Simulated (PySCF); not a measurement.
Several molecules and their computed UV-vis stick spectra, shuffled. Method used: TDDFT wB97X-D/def2-SVPD, vertical, gas phase, core orbitals frozen in the response (PySCF). Geometries: GFN2-xTB; one conformer of each isolated species. Triplets are in the Tamm–Dancoff approximation. Ions are computed without counter-ions or solvent.

A. `Clc1cccc2nn[nH]c12`
B. `FC1=C[SiH2][C@@H]1Cl`
C. `C=CO[SiH2]O`
D. `C(C)[n+]1cn(C)cc1`
E. `c1(C#N)ncccc1`

Lowest singlet levels (six at most, fewer where fewer were computed) with oscillator strengths:

1. 5.01 eV (f 0.099); 5.07 eV (f 0.005); 5.42 eV (f 0.108); 6.52 eV (f 0.000); 6.68 eV (f 0.654); 6.90 eV (f 0.001); T1 3.63 eV
2. 6.42 eV (f 0.109); 7.17 eV (f 0.001); 8.08 eV (f 0.731); 8.21 eV (f 0.012); 8.48 eV (f 0.126); 8.77 eV (f 0.026); T1 4.75 eV
3. 6.10 eV (f 0.002); 6.73 eV (f 0.032); 6.84 eV (f 0.001); 6.93 eV (f 0.113); 7.15 eV (f 0.112); 7.39 eV (f 0.007); T1 4.54 eV
4. 6.86 eV (f 0.173); 7.00 eV (f 0.031); 7.57 eV (f 0.095); 7.66 eV (f 0.008); 7.80 eV (f 0.035); 8.14 eV (f 0.030); T1 4.54 eV
5. 4.76 eV (f 0.002); 5.37 eV (f 0.002); 5.42 eV (f 0.109); 5.98 eV (f 0.167); 6.65 eV (f 0.000); 7.08 eV (f 0.406); T1 3.95 eV

Problem. Which spectrum belongs to which structure?

Solution. 1 = A, 2 = D, 3 = B, 4 = C, 5 = E.
- A: S1 at 5.01 eV, HOMO→LUMO (64%), HOMO-1→LUMO (20%), HOMO→LUMO+1 (8%); Löwdin shares by element: HOMO carbon 48% or more, chlorine 15% (atoms not listed hold the other 37%); LUMO carbon 43% or more, nitrogen 19% or more (atoms not listed hold the other 38%); HOMO -8.97 and LUMO 0.03 eV; point group Cs, 1 of its 6 listed states under f = 0.0005.
- B: S1 at 6.10 eV, HOMO→LUMO (77%), HOMO-1→LUMO (17%); Löwdin shares by element: HOMO chlorine 39%, carbon 29% or more, silicon 10% (atoms not listed hold the other 22%); LUMO carbon 60%, chlorine 18% (atoms not listed hold the other 22%); HOMO -9.81 and LUMO 1.06 eV.
- C: S1 at 6.86 eV, HOMO→LUMO (70%), HOMO→LUMO+1 (14%), HOMO→LUMO+2 (9%); Löwdin shares by element: HOMO carbon 66%, oxygen 22% or more; LUMO oxygen 29% or more, silicon 27%, hydrogen 19% or more (atoms not listed hold the other 25%); HOMO -8.89 and LUMO 1.73 eV.
- D: S1 at 6.42 eV, HOMO→LUMO (94%); Löwdin shares by element: HOMO carbon 74% or more, nitrogen 9% or more (atoms not listed hold the other 17%); LUMO nitrogen 40%, carbon 32% or more, hydrogen 8% or more (atoms not listed hold the other 20%); HOMO -13.96 and LUMO -3.19 eV.
- E: S1 at 4.76 eV, HOMO-1→LUMO (97%); Löwdin shares by element: HOMO carbon 64% or more (atoms not listed hold the other 36%); LUMO carbon 47% or more, nitrogen 15% or more (atoms not listed hold the other 38%); HOMO -9.97 and LUMO -0.33 eV; point group Cs, 1 of its 6 listed states under f = 0.0005.

Timing: 5 timed runs behind this (TDDFT wB97X-D/def2-SVPD; inputs of 10 to 19 atoms) took 13 to 98 s of wall time each (median 36 s), on one thread of Arm Neoverse V2 (where recorded). Some hosts were shared with other jobs, which can slow a run.
